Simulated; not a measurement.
System: hydrogen fluoride with 1 CH3OH, CH$_{5}$FO (charge 0, singlet). 
Structure (B3LYP-D3(BJ)/def2-TZVP minimum search):
```
O
H 1 0.9632
C 1 1.4338 2 109.55
H 3 1.0873 1 106.44 2 -179.38
H 3 1.0917 4 109.16 1 119.64
H 3 1.0923 4 108.99 5 120.05
H 1 1.6443 2 113.28 3 -123.90
F 7 0.9497 1 173.34 2 103.94
```
Charge 0, spin multiplicity 1.

PBE beside other levels, property by property. Valence correlation only, unless marked. UHF or UKS for open shells. No spin-orbit coupling. Non-relativistic. Basis-set limits of correlation are two-point, X^-3; Hartree-Fock from the larger set. The bracket is a focal-point correction in the basis named. Atomisation energies are electronic, to ground-state atoms; the column to compare with has the core term from cc-pwCVTZ added, other frozen-core levels have none. Vertical energies are electronic, to the SCF solution reached for that spin. The coupled-cluster column is a level with limits of its own: (a) RI-MP2/CBS(aug-cc-pVTZ,aug-cc-pVQZ)+[CCSD(T)-MP2]/aug-cc-pVTZ; (b) CCSD(T)/CBS(cc-pVTZ,cc-pVQZ).

```csv
property,PBE/def2-TZVPD,SVWN5/def2-TZVPD,r2SCAN/def2-TZVPD,r2SCAN-D4/def2-TZVPD (unnamed code + dftd4),coupled cluster
vertical ionisation energy to the doublet (eV),11.35,11.54,11.52,11.53,12.26 (a)
vertical triplet-singlet gap (eV),6.75,6.80,6.89,6.89,7.43 (a)
atomisation energy (kcal/mol),670.4,761.1,658.0,658.4,665.7 (b)
```

As the rows show:
- vertical ionisation energy to the doublet: PBE lies 0.91 eV below coupled cluster.
- vertical triplet-singlet gap: PBE lies 0.68 eV below coupled cluster.
- atomisation energy: PBE lies 4.7 kcal/mol above coupled cluster.
